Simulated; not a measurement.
`CN1BC1F` → B• + 2 C• + F• + 5 H• + N•  (atomization)

Program: an electronic-structure code. Geometries: PBE0-D4/def2-TZVP. ΔE: electronic, gas phase. CBS: MP2 limit from def2 TZ/QZ plus the TZ coupled-cluster correction, frozen cores. This one scheme is used for every species, atoms too. Functionals use def2-TZVPP. Open shells (•) are unrestricted, without spin–orbit coupling. Spin–orbit coupling would lower the free atoms: a little for B, C, F.

| species | r2SCANh-D4 energy (Eh) |
| --- | --- |
| `CN1BC1F` | -258.59018 |
| B• | -24.63761 |
| C• | -37.83336 |
| F• | -99.72490 |
| H• | -0.49990 |
| N• | -54.58116 |

Task: Work out ΔE.

Result: ΔE = 5 × (-0.49990) + 2 × (-37.83336) + (-24.63761) + (-99.72490) + (-54.58116) − (-258.59018) = 1.48029 Eh = +3886.5 kJ/mol. CCSD(T)/CBS gives +3877.7 kJ/mol.

Largest T1 diagnostic among the species: 0.014.

Leaving LDA and LC-ωPBE aside and taking each functional with its dispersion term where it has one, the values, not all of them listed here, spread over 268.2 kJ/mol, from BHLYP-D4 to PBE-D4. LDA lies +530.6 kJ/mol from PBE without D4, its usual overbinding. In def2-TZVPP, CCSD(T) changes the Hartree–Fock value by +1000.2 kJ/mol (the triples alone add +65.9 kJ/mol) and MP2 changes it by +1095.3 kJ/mol; breaking electron pairs costs correlation energy, which Hartree–Fock lacks. The D4 term adds +24.8 kJ/mol with B3LYP and +12.9 kJ/mol with PBE0; it sums over pairs of atoms, weighted by their polarisabilities, and B3LYP, whose exchange is more repulsive, gets the larger term.

B3LYP here is the variant with VWN-RPA as its local correlation; programs differ in this.

For atomizations the MP2-based limit and the directly extrapolated one differ by several kJ/mol either way, and by 10 to 25 for some Ge, Se and Sn compounds, so smaller differences from it don't rank the levels.

Wall-clock times of runs on species here (10 atoms): PBE-D4/def2-TZVPP single point, 9 s; PBE0-D4/def2-TZVPP single point, 9.6 s; BHLYP-D4/def2-TZVPP single point, 12 s; r2SCANh-D4/def2-TZVPP single point, 18 s; CCSD(T)/def2-TZVPP single point, 6.2 min; PBE0-D4/def2-TZVP vibrational analysis, 9.2 min. They ran on 2 threads of AMD EPYC. The hosts were shared with other jobs. The program was a development build.
